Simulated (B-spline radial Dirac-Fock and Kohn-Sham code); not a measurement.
**Cm²⁺: photoemission with 81.3 eV photons**

System: the Cm²⁺ ion in the configuration [Rn] 5f8.

The computed values come from a radial B-spline solver: independent-particle photoionisation in a Dirac-Hartree-Slater potential with a Latter tail, all multipoles, thresholds from Dirac-Fock ΔSCF. The asymmetry parameter β is from the dipole term alone. Kinetic energies are from the vacuum level. Open shells are spread statistically over j, without multiplet splitting.

| subshell | electrons | binding (eV) | kinetic (eV) | σ (kb) | β |
| --- | --- | --- | --- | --- | --- |
| 5f5/2 | 3.43 | 20.87 | 60.43 | 5940 | 0.40 |
| 5f7/2 | 4.57 | 19.53 | 61.77 | 7570 | 0.41 |
| 6s | 2 | 74.60 | 6.70 | 156 | -0.61 |
| 6p1/2 | 2 | 50.75 | 30.55 | 726 | 1.83 |
| 6p3/2 | 4 | 38.80 | 42.50 | 443 | 1.02 |

Branching ratios of the spin-orbit partners (statistical value in brackets): 5f 1.28 (1.33), 6p 0.61 (2.00).

At such low photon energies correlation between channels can change these cross sections by tens of per cent.

Run: 15 s of CPU time on 1 thread of Neoverse-N1 (shared host), peak memory 0.47 GiB.
